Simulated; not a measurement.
A set of 12 reactions (hydrolysis), with CCSD(T)/CBS values in kJ/mol:

```
                                                                 reaction      ΔE
                                     `ClB(Cl)Cl` + H₂O → `OB(Cl)Cl` + HCl   -54.4
            `[SiH3][CH2][SnH2][SH]` + H₂O → `[OH][SnH2][CH2][SiH3]` + H₂S    46.3
                `[F][Al]([SiH3])[Cl]` + H₂O → `[OH][Al]([F])[SiH3]` + HCl    25.4
                                 `FC[BH][AlH2]` + H₂O → `OBCF` + `[AlH3]`  -143.3
                                  `CB(N)B(O)Cl` + H₂O → `OB(O)Cl` + `CBN`  -135.2
                          `C[S][AlH][Cl]` + H₂O → `[OH][AlH][Cl]` + CH₃SH   -29.0
                      `[CH3][SbH][CH2]N` + H₂O → `[CH3][SbH][CH2]O` + NH₃    22.9
                          `OB(O)SC(F)(F)F` + H₂O → `OC(F)(F)F` + `OB(O)S`   -28.7
`[NH]=[Ta]([NH2])([NH2])[Cl]` + H₂O → `[NH]=[Ta]([NH2])([NH2])[OH]` + HCl    43.7
                `C[S][Ga]([Cl])[Cl]` + H₂O → `[OH][Ga]([Cl])[Cl]` + CH₃SH    40.6
                                    `CB(F)C(O)S` + H₂O → `CB(O)F` + `OCS`  -132.7
     `[CH3][Sn]([CH3])([F])[Cl]` + H₂O → `[CH3][Sn]([OH])([F])[Cl]` + CH₄   -34.9
```

Gas-phase electronic energies from the program, PBE0-D4/def2-TZVP geometries. CCSD(T)/CBS is the MP2 limit (def2-TZVPP, def2-QZVPP) plus CCSD(T) − MP2 in def2-TZVPP, frozen cores. Small cases extrapolate CCSD(T) itself. DFT in def2-TZVPP. B3LYP here is the variant with VWN-RPA as its local correlation; programs differ in this. def2 core potentials past Kr. For Ga, Sb, Sn, Ta outer-core shells are correlated without core-valence functions, which leaves a few kJ/mol of doubt a bond. Scalar relativity is left out up to krypton. Each species was taken in one conformer, which may not be the lowest. Close contacts that the SMILES don't draw, and that count in the energies: Al···F 2.14 Å in `FC[BH][AlH2]`; S···B 2.43 Å in `CB(F)C(O)S`.

Give the mean, mean absolute and largest difference (level minus CCSD(T)/CBS, kJ/mol) for: PBE-D4, ωB97M-V, r2SCAN, PBE0, B3LYP, HF/def2-TZVPP, MP2/def2-TZVPP, SCS-MP2/def2-TZVPP, CCSD/def2-TZVPP, CCSD(T)/def2-TZVPP, MP2/def2-QZVPP, SCS-MP2/def2-QZVPP, MP2/CBS(def2), CCSD/CBS(def2). (An estimate is asked.)

Computed: 
```csv
level,mean,mean absolute,largest
PBE-D4,2.3,4.0,12.5
ωB97M-V,-5.1,5.1,-10.1
r2SCAN,-4.5,4.7,-11.2
PBE0,-2.4,3.1,-11.8
B3LYP,-10.9,10.9,-15.7
HF/def2-TZVPP,-19.5,19.5,-38.9
MP2/def2-TZVPP,-1.9,4.0,-11.0
SCS-MP2/def2-TZVPP,-6.7,6.8,-15.3
CCSD/def2-TZVPP,-7.2,7.2,-14.3
CCSD(T)/def2-TZVPP,-4.5,4.5,-9.1
MP2/def2-QZVPP,0.7,3.0,7.9
SCS-MP2/def2-QZVPP,-4.2,4.9,-11.6
MP2/CBS(def2),2.8,4.0,9.2
CCSD/CBS(def2),-2.7,2.8,-6.8
```

The largest T1 diagnostic in the set is 0.018, for `[NH]=[Ta]([NH2])([NH2])[OH]` (customary mark 0.02).

CCSD(T)/CBS is a level of theory with its own doubt, and the functionals carry their triple-zeta basis error, so these figures describe this set and don't rank the functionals.

Wall times of runs on species here (2 to 12 atoms): PBE-D4/def2-TZVPP single point (34 runs), 0.2 to 8.5 s each on 2 to 4 threads, plus one NVIDIA H100 GPU for one of the runs; B97M-V/def2-TZVPP single point (27 runs), 0.55 to 29 s each on 2 to 4 threads; CCSD(T)/def2-QZVPP single point (10 runs), 0.95 s to 3.2 min each on 2 to 4 threads, plus one NVIDIA H100 GPU for one of the runs; MP2/def2-QZVPP single point (24 runs), 4.1 to 47 s each on 2 to 4 threads, plus one NVIDIA H100 GPU for 2 of the runs; PBE0-D4/def2-TZVP relaxation (34 runs), 0.6 s to 1.7 min each on 2 to 4 threads, plus one NVIDIA H100 GPU for 2 of the runs; PBE0-D4/def2-TZVP vibrational analysis (27 runs), 0.8 s to 4.7 min each on 2 to 4 threads. They ran on various AMD EPYC, Arm Neoverse and Intel Xeon processors (where recorded). Some hosts and some GPUs were shared with other jobs. The program was a development build.
